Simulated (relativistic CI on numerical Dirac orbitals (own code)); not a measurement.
**Hyperfine structure of Pa83+, mass number 231**

Method of calculation: Dirac-Coulomb-Breit CI, KLI orbitals optimised for each configuration, model QED, unscaled Slater integrals (own radial code, finite nucleus).

Configuration list (outside the closed core 1s2): 2s2.2p4, 2s.2p5, 2p6, 2s2.2p3.3s, 2s2.2p3.3p, 2p5.3s, 2s2.2p3.3d, 2p5.3p, 2p5.3d, 2s.2p4.3s, 2s.2p4.3p, 2s.2p4.3d, 2s2.2p3.4s, 2s2.2p3.4p, 2s2.2p3.4d, 2s2.2p3.4f. Levels of other configurations are missing.

Nuclear spin I = 3/2, μ = 1.99 μN, Q = -1.72 b (tables of Stone and Pyykkö). The electronic factors are computed for point nuclear moments, without core polarisation or the Bohr-Weisskopf and QED corrections.

```
       Level   E (eV)  A (GHz)  B (GHz)
2s2.2p4 3P_2     0.00     2188     -170
2s2.2p4 3P_1  3740.91    -4819     2910
2s2.2p4 1D_2  3758.28     9223     5990
2s.2p5 3P°_2  4315.23    24190     5800
2s.2p5 1P°_1  4430.92   -19820     2640
2s.2p5 3P°_1  8120.02    60270      264
```

Levels with J = 0, under 50 % of one LS term, or S terms without an open s electron are left out. Small factors come from cancelling terms and can be off by tens of per cent or more.

At this charge energies of transitions that change n are usually good to better than 1 %, and those within a shell (Δn = 0) to a few per cent.

(1) Give the hyperfine levels of 2s2.2p4 3P_1 relative to its centre of gravity.

Answers

(1) With K = F(F + 1) − I(I + 1) − J(J + 1), E = AK/2 + B[¾K(K + 1) − I(I + 1)J(J + 1)]/[2I(2I − 1)J(2J − 1)]: F = 1/2: 15680, F = 3/2: 1912, F = 5/2: -6501 GHz.

LS names give the leading component of a level, which can be under half, so a name can repeat, a term be missing and a line seem to break the LS rules.

Cost: the calculation behind this took 0.6 s of wall time on one thread (processor not recorded).
